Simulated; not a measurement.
A set of 12 reactions (group exchange), with CCSD(T)/CBS values in kJ/mol:

```tsv
reaction	ΔE
`NCSCF` + `C[NH][GaH2]` → `C[NH][GaH][CH2]F` + `NCS`	-6.7
`C=CCC(=O)O` + CH₃SH → `O=C(O)CS` + `C=CC`	3.6
`C=C([SiH3])CCl` + `CI` → `ClCCI` + `C=C[SiH3]`	0.4
`CO[Si]F` + `CCCCCl` → `CC[Si]F` + `COCCCl`	216.9
`B[C](=C)[AlH][F]` + `C#CBO` → `BC#CBO` + `C=[CH][AlH][F]`	-39.6
`C[O][GeH]([F])[SH]` + `[CH2]1C[SiH2][AlH]1` → `[CH3][Al]1[CH2]C[SiH2]1` + `[OH][GeH]([F])[SH]`	-102.7
`C[NH][InH][F]` + `NCC(O)=S` → `O[C](=S)[InH][F]` + `CNCN`	62.2
`OB(O)OC[SiH3]` + `O=Cc1cccs1` → `OB(O)c1cccs1` + `O=COC[SiH3]`	44.9
`CC[N](C)[Sn]([Cl])([Cl])[Cl]` + SiH₄ → `[SiH3][Sn]([Cl])([Cl])[Cl]` + `CCNC`	-28.8
`C=C(N)NC` + SiH₄ → `C=C(N)[SiH3]` + CH₃NH₂	-18.2
`F[SiH2][TeH]` + `CC(F)CCl` → `CC(F)[SiH2]F` + `ClC[TeH]`	108.6
`O[SiH](O)/C=C\[SiH2]Cl` + `F[SiH3]` → `O[SiH](O)/C=C\[SiH2]F` + `[SiH3]Cl`	-2.0
```

Gas-phase electronic energies from the program, PBE0-D4/def2-TZVP geometries. CCSD(T)/CBS is the MP2 limit (def2-TZVPP, def2-QZVPP) plus CCSD(T) − MP2 in def2-TZVPP, frozen cores. This one scheme is used for every species. Double bonds are as drawn, so ΔE can hold a change between cis and trans. DFT in def2-TZVPP. B3LYP here is the variant with VWN-RPA as its local correlation; programs differ in this. Elements past krypton have def2 core potentials. For Ga, Ge, I, In, Sn, Te outer-core shells are correlated without core-valence functions, which leaves a few kJ/mol of doubt a bond. Scalar relativity is left out up to krypton. Each species was taken in one conformer, which may not be the lowest.

Task: Give the mean, mean absolute and largest difference (level minus CCSD(T)/CBS, kJ/mol) for: r2SCAN-D4, ωB97X-V, ωB97M-V, B2PLYP, PBE, PBE0, B3LYP, MP2/def2-TZVPP, CCSD/def2-TZVPP, CCSD(T)/def2-TZVPP, HF/def2-QZVPP, SCS-MP2/def2-QZVPP, HF/CBS(def2), MP2/CBS(def2). (Best estimate.)

Result: The calculation gave: 
```
             level  mean  mean absolute  largest
         r2SCAN-D4  -1.9            5.8    -14.9
           ωB97X-V   0.4            4.2      8.2
           ωB97M-V  -0.4            3.0     -8.0
            B2PLYP  -1.4            3.6    -13.4
               PBE  -6.3            8.4    -29.1
              PBE0  -3.7            7.0    -29.6
             B3LYP  -4.2            6.7    -29.0
    MP2/def2-TZVPP   2.1            3.2      8.2
   CCSD/def2-TZVPP   0.4            1.6      4.3
CCSD(T)/def2-TZVPP   0.4            1.5      4.2
     HF/def2-QZVPP   2.8            8.9    -26.5
SCS-MP2/def2-QZVPP   1.8            2.2      5.9
      HF/CBS(def2)   2.8            8.9    -26.4
     MP2/CBS(def2)   1.7            3.1      9.7
```

The largest T1 diagnostic in the set is 0.019, for `O[C](=S)[InH][F]` (customary mark 0.02).

CCSD(T)/CBS is a level of theory with its own doubt, and the functionals carry their triple-zeta basis error, so these figures describe this set and don't rank the functionals.

Wall times of runs on species here (5 to 16 atoms): PBE0-D4/def2-TZVPP single point (47 runs), 0.35 to 12 s each on 2 to 5 threads, plus one NVIDIA H100 GPU for 5 of the runs; wB97X-V/def2-TZVPP single point (47 runs), 0.9 to 15 s each on 2 to 5 threads, plus one NVIDIA H100 GPU for 5 of the runs; wB97M-V/def2-TZVPP single point (47 runs), 1.1 to 25 s each on 2 to 5 threads, plus one NVIDIA H100 GPU for 5 of the runs; CCSD(T)/def2-QZVPP single point (6 runs), 12 to 63 s each on 2 to 4 threads, plus one NVIDIA H100 GPU for one of the runs; PBE0-D4/def2-TZVP relaxation (47 runs), 2 s to 1.8 min each on 2 to 5 threads, plus one NVIDIA H100 GPU for 7 of the runs; PBE0-D4/def2-TZVP vibrational analysis (32 runs), 7.5 s to 5.5 min each on 2 to 5 threads, plus one NVIDIA H100 GPU for one of the runs. They ran on various AMD EPYC, Arm Neoverse and Intel Xeon processors (where recorded). Some hosts and some GPUs were shared, and the program was a development build.
